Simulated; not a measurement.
Reactions of CH5AlFN (`FC[NH][AlH2]`).

Program: an electronic-structure code. Geometries: PBE0-D4/def2-TZVP. ΔE: electronic, gas phase. CBS: MP2 limit from def2 TZ/QZ plus the TZ coupled-cluster correction, frozen cores. This one scheme is used for every species. DFT in def2-TZVPP. B3LYP here is the variant with VWN-RPA as its local correlation; programs differ in this. For Br outer-core shells are correlated without core-valence functions, which leaves a few kJ/mol of doubt a bond. Scalar relativity is left out up to krypton. One conformer a species, not always the lowest.

| reaction | CCSD(T)/CBS(def2) (eV) |
| --- | --- |
| `FC[NH][AlH2]` + `FC1CO1` → `FC[C@@H]1O[C@H]1F` + `[NH2][AlH2]` | -0.16 |
| `FC[NH][AlH2]` + `BN` → `B[NH][AlH2]` + `NCF` | 0.12 |
| `FC[NH][AlH2]` + `O[SiH](O)Br` → `O[SiH](Br)[O][AlH2]` + `NCF` | -0.77 |
| `FC[NH][AlH2]` + `NB(N)O` → `NB(O)NCF` + `[NH2][AlH2]` | -0.08 |
| `FC[NH][AlH2]` + `C=C(N)[SiH3]` → `C=C([SiH3])[NH][AlH2]` + `NCF` | -0.09 |
| `FC[NH][AlH2]` + CH₃SH → `C[S][AlH2]` + `NCF` | ? |
| `FC[NH][AlH2]` + `OC[SiH](F)F` → `F[SiH](F)C[O][AlH2]` + `NCF` | ? |
| `FC[NH][AlH2]` + `N=C=CO` → `N=C=C[O][AlH2]` + `NCF` | -0.52 |

Task: Fill in the missing values. (An estimate is asked.)

Result: The calculation gave: `FC[NH][AlH2]` + CH₃SH → `C[S][AlH2]` + `NCF`: -0.23 eV; `FC[NH][AlH2]` + `OC[SiH](F)F` → `F[SiH](F)C[O][AlH2]` + `NCF`: -0.51 eV.

Largest T1 diagnostic: 0.015, for `N=C=C[O][AlH2]`.

Wall times of runs on species here (6 to 13 atoms): PBE0-D4/def2-TZVPP single point (19 runs), 0.35 to 3.8 s each; PBE0-D4/def2-TZVP vibrational analysis (14 runs), 7.5 s to 2.5 min each. They ran on 2 to 4 threads of various AMD EPYC, Arm Neoverse and Intel Xeon processors (where recorded). Some hosts were shared, and the program was a development build.
